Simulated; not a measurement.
Values are calculated unless marked as measured or tabulated.
All-electron atom: the phosphorus ion P4+ in [Ne] 3s1 (the NIST ground configuration).

Code: a radial shooting solver on a logarithmic mesh with Libxc functionals. Model: scalar-relativistic Kohn-Sham, PBE, spin-unpolarised, spherical densities, finite nucleus; Fermi nuclear charge, rms radius 3.1889 fm.

Energy parts (eV):
part                      energy
total                  -9193.003
kinetic                 9224.643
electron-nucleus      -21304.283
Hartree                 3474.940
exchange-correlation    -588.304

Orbitals (lengths in bohr, moments of r in powers of bohr; r(max) is where P^2 peaks; r(90%) holds 90 % of the orbital's charge):
orbital  occ.  eigenvalue (eV)    <r^2>   r(max)  r(90%)
1s          2        -2142.738  0.01444  0.06763   0.185
2s          2        -230.1085   0.3184   0.4179   0.812
2p          6        -180.8041   0.2897   0.3529   0.803
3s          1         -58.4644    2.909    1.425    2.35

The highest occupied level is 3s at -58.464 eV. For comparison, the ionisation energy in NIST's Atomic Spectra Database is 65.025 eV (measured). In exact Kohn-Sham theory the highest level is minus the ionisation energy, but local and semilocal functionals leave it too shallow, through self-interaction and a potential that decays too fast; potentials with the right tail come closer. The electron density at the nucleus is 2393 e/bohr^3 (large components only). Summed over all electrons, <r^2> = 5.313 bohr^2, which gives a Langevin (diamagnetic) susceptibility term of -4.21 x 10^-6 cm^3/mol.

Beside tabulated values, note that spin-unpolarised runs miss the spin-polarisation part of the exchange energy of open shells.

Cost: the run behind this took 0.07 s (wall time) on one thread (processor not recorded).
